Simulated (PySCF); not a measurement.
Core-level binding energies of [(Me)2Al]2S

Compound: [(Me)2Al]2S, C4H12Al2S.
Bonds: Al1–C2, Al1–C3, Al1–S4, S4–Al5, Al5–C6, Al5–C7. Hydrogens: H8, H9, H10 on C2; H11, H12, H13 on C3; H14, H15, H16 on C6; H17, H18, H19 on C7.

Method: delta-SCF UKS SCAN, pcX-2 on the ionised atom, pcseg-1 elsewhere, spin-free X2C (PySCF). These are vertical core ionisation energies against the vacuum level, from separate self-consistent calculations with and without the core hole.

Q: Give the core binding energies atom by atom.

A: 
| atom(s) | bonded to | level | binding energy (eV) | 2p1/2 (eV) | count |
| --- | --- | --- | --- | --- | --- |
| S4 | 2 Al | S 1s | 2475.32 | – | 1 |
| Al1/Al5 | S and 2 C | Al 1s | 1566.34 | – | 2 |
| C2/C3/C6/C7 | 3 H and Al | C 1s | 289.52 | – | 4 |
| S4 | 2 Al | S 2p3/2 | 167.58 | 168.80 | 1 |

Q: Which photon energy gives electrons from S 1s of S4 a kinetic energy of 20 eV, and what is their de Broglie wavelength?

A: hν = 2475.32 + 20 = 2495.32 eV, recoil neglected; λ = 12.264 Å/√(E/eV) = 2.74 Å.

Q: Which photon wavelength matches the S 1s of S4 threshold?

A: λ = hc/E = 12398.42 eV Å / 2475.32 eV = 5.009 Å.

Topologically equivalent atoms share the value of their first member; where this conformer doesn't relate them by symmetry, their own values could differ. Spin–orbit and ligand-field terms were added within each 2p shell after the spin-free SCF. 2p1/2 minus 2p3/2 (ligand field included): S 1.23 eV. One conformer (not necessarily the lowest) at the PBE0-D3(BJ)/def2-SVP geometry, without solvent, vibrations or thermal averaging.

The run took 56 s on one thread of an Arm Neoverse V1, shared host with 32 logical CPUs at a one-minute load of 8.9, and the process peaked at 0.85 GiB of memory.
